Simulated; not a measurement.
Kinetic energies: the exact non-interacting value of the Kohn-Sham orbitals and orbital-free approximations, in hartree. Species: Tl48+ [Ar] 3d10 4s2 4p3; He+ 1s1; Rf2+ [Rn] 5f14 7s2; Ca [Ar] 4s2. Method: non-relativistic Kohn-Sham, r2SCAN, spin-polarised, spherical densities, point nucleus; meta-GGA in the generalised Kohn-Sham scheme; computed with a radial shooting solver on a logarithmic mesh with Libxc functionals. Every spin shell is full or empty, so the densities are truly spherical. Functionals are evaluated on that one density, not self-consistently.

functional        Tl48+      He+     Rf2+       Ca
exact           17321.4  2.00016  34335.2  676.858
Thomas-Fermi      16457   1.8320    32885   630.02
von Weizsacker   6791.6   2.0002    11128   383.76
TF + vW           23249   3.8321    44013   1013.8
TF + vW/9         17212   2.0542    34121   672.66
LC94              17336   2.0443    34352   677.61
APBEK             17343   2.0412    34357   678.40
Perdew 92         17213   2.0546    34124   672.74
Thakkar           17214   2.0483    34049   675.64
LKT               20446   3.2506    39294   866.27
PG1               19777   3.1038    38191   829.03
DePristo-Kress    17304   2.0570    34271   677.08
Ernzerhof         17260   2.1320    34184   676.20

Timing: 4 timed runs behind this took 0.09 to 0.51 s of wall time each, on one thread (processor not recorded).
